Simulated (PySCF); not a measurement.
Which method gave which barrier?

Saddle point of CH4BFO, singlet (CH₄BFO ([CH3][O][BH][F]) → CH₂BFO ([F][B]1[CH2][O]1) + H₂; bonds formed: B1–C4, H2–H5; bonds broken: B1–H2, C4–H5), PBE0-D4/def2-TZVP structure:

B1  (0.010, -0.723, -0.072)
H2  (0.522, -0.787, -1.303)
O3  (-1.245, -0.102, -0.086)
C4  (-0.248, 0.793, 0.362)
H5  (0.859, -0.040, -0.758)
F6  (0.439, -1.774, 0.649)
H7  (-0.138, 1.699, -0.232)
H8  (-0.198, 0.934, 1.441)
(Å)

PySCF 2.14 with density fitting (its default auxiliary sets; JK sets also for MP2 and CCSD(T)); basis: def2-TZVPP, with def2-QZVPP for the basis limit; cores frozen in the correlated methods. Extrapolation: Hartree–Fock as exp(−7.88 √X), correlation as X^−2.97. Four methods, as single points on the PBE0-D4 structures, gave these electronic barriers from the start structure: 64.88, 69.68, 77.58, 98.05 kcal/mol.

Question: The methods were, in alphabetical order, CCSD(T), HF, PBE-D4, r2SCAN-D4. Which gave which? (A judgement: the text doesn't fix the answer.)

Answer: The calculation gives: PBE-D4 64.88; r2SCAN-D4 69.68; CCSD(T) 77.58; HF 98.05 kcal/mol. For comparison, CCSD(T) at an estimated basis limit (MP2 extrapolated from triple and quadruple zeta, plus CCSD(T) − MP2 in triple zeta) gives 77.16 kcal/mol.

The T1 diagnostic stays at or below 0.015.

Labels in which every atom is bracketed show which atoms are joined, not bond orders.

For scale, one of the runs: CCSD(T)/def2-TZVPP, 180 basis functions, launched by `OMP_NUM_THREADS=4 python run.py`. Time: 6.7 min of wall clock on 4 CPU threads of an AMD EPYC; the host was shared. Peak host memory: 2 GiB.
